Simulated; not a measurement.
Values are calculated unless marked as measured or tabulated.
Species: Ds. Configuration: [Hg] 5f14 6p5 6d9 7s1 7d1 (a chosen configuration; the ground configuration is not known).

Level of theory: scalar-relativistic Kohn-Sham, B86b exchange with PBE correlation, spin-polarised, spherical densities, point nucleus; open shells are filled with parallel spins first (spin-orbit coupling, left out, can overturn this in heavy ions) (a radial shooting solver on a logarithmic mesh with Libxc functionals).

Energy parts (eV):
total: -1219128.02
kinetic: 1614929.58
electron-nucleus: -3251198.78
Hartree: 435184.88
exchange-correlation: -18043.70

Orbitals (lengths in bohr, moments of r in powers of bohr; <r^-3> diverges for s and p1/2):
[
 {"orbital": "1s up", "occ.": "1", "eigenvalue (eV)": "-184257.4", "<r^-3>": "-"},
 {"orbital": "1s down", "occ.": "1", "eigenvalue (eV)": "-184257.3", "<r^-3>": "-"},
 {"orbital": "2s up", "occ.": "1", "eigenvalue (eV)": "-37188.17", "<r^-3>": "-"},
 {"orbital": "2s down", "occ.": "1", "eigenvalue (eV)": "-37188.08", "<r^-3>": "-"},
 {"orbital": "2p up", "occ.": "3", "eigenvalue (eV)": "-28092.38", "<r^-3>": "106700"},
 {"orbital": "2p down", "occ.": "3", "eigenvalue (eV)": "-28092.27", "<r^-3>": "106700"},
 {"orbital": "3s up", "occ.": "1", "eigenvalue (eV)": "-9911.015", "<r^-3>": "-"},
 {"orbital": "3s down", "occ.": "1", "eigenvalue (eV)": "-9910.945", "<r^-3>": "-"},
 {"orbital": "3p up", "occ.": "3", "eigenvalue (eV)": "-7483.177", "<r^-3>": "27870"},
 {"orbital": "3p down", "occ.": "3", "eigenvalue (eV)": "-7483.108", "<r^-3>": "27870"},
 {"orbital": "3d up", "occ.": "5", "eigenvalue (eV)": "-5994.176", "<r^-3>": "2504"},
 {"orbital": "3d down", "occ.": "5", "eigenvalue (eV)": "-5994.096", "<r^-3>": "2504"},
 {"orbital": "4s up", "occ.": "1", "eigenvalue (eV)": "-2802.260", "<r^-3>": "-"},
 {"orbital": "4s down", "occ.": "1", "eigenvalue (eV)": "-2802.146", "<r^-3>": "-"},
 {"orbital": "4p up", "occ.": "3", "eigenvalue (eV)": "-2018.386", "<r^-3>": "8024"},
 {"orbital": "4p down", "occ.": "3", "eigenvalue (eV)": "-2018.273", "<r^-3>": "8024"},
 {"orbital": "4d up", "occ.": "5", "eigenvalue (eV)": "-1451.471", "<r^-3>": "677.9"},
 {"orbital": "4d down", "occ.": "5", "eigenvalue (eV)": "-1451.346", "<r^-3>": "677.9"},
 {"orbital": "4f up", "occ.": "7", "eigenvalue (eV)": "-917.0299", "<r^-3>": "158.9"},
 {"orbital": "4f down", "occ.": "7", "eigenvalue (eV)": "-916.9115", "<r^-3>": "158.9"},
 {"orbital": "5s up", "occ.": "1", "eigenvalue (eV)": "-715.4710", "<r^-3>": "-"},
 {"orbital": "5s down", "occ.": "1", "eigenvalue (eV)": "-715.2296", "<r^-3>": "-"},
 {"orbital": "5p up", "occ.": "3", "eigenvalue (eV)": "-457.0889", "<r^-3>": "2252"},
 {"orbital": "5p down", "occ.": "3", "eigenvalue (eV)": "-456.8748", "<r^-3>": "2252"},
 {"orbital": "5d up", "occ.": "5", "eigenvalue (eV)": "-252.8258", "<r^-3>": "166.6"},
 {"orbital": "5d down", "occ.": "5", "eigenvalue (eV)": "-252.5661", "<r^-3>": "166.7"},
 {"orbital": "6s up", "occ.": "1", "eigenvalue (eV)": "-129.2502", "<r^-3>": "-"},
 {"orbital": "6s down", "occ.": "1", "eigenvalue (eV)": "-128.2577", "<r^-3>": "-"},
 {"orbital": "5f up", "occ.": "7", "eigenvalue (eV)": "-65.5861", "<r^-3>": "27.28"},
 {"orbital": "5f down", "occ.": "7", "eigenvalue (eV)": "-65.0911", "<r^-3>": "27.42"},
 {"orbital": "6p up", "occ.": "3", "eigenvalue (eV)": "-62.0276", "<r^-3>": "427.6"},
 {"orbital": "6p down", "occ.": "2", "eigenvalue (eV)": "-60.6568", "<r^-3>": "430.8"},
 {"orbital": "7s up", "occ.": "1", "eigenvalue (eV)": "-14.3769", "<r^-3>": "-"},
 {"orbital": "6d up", "occ.": "5", "eigenvalue (eV)": "-13.5591", "<r^-3>": "17.24"},
 {"orbital": "7s down", "occ.": "0", "eigenvalue (eV)": "-13.1320", "<r^-3>": "-"},
 {"orbital": "6d down", "occ.": "4", "eigenvalue (eV)": "-12.0903", "<r^-3>": "17.09"},
 {"orbital": "7d up", "occ.": "1", "eigenvalue (eV)": "-0.8061", "<r^-3>": "0.1698"}
]

The highest occupied level is 7d up at -0.806 eV. The configuration is held as typed, so some empty levels lie below it. Spin moment in Bohr magnetons: 4.

Run time: the run behind this took 0.66 s of wall time on one thread (processor not recorded).
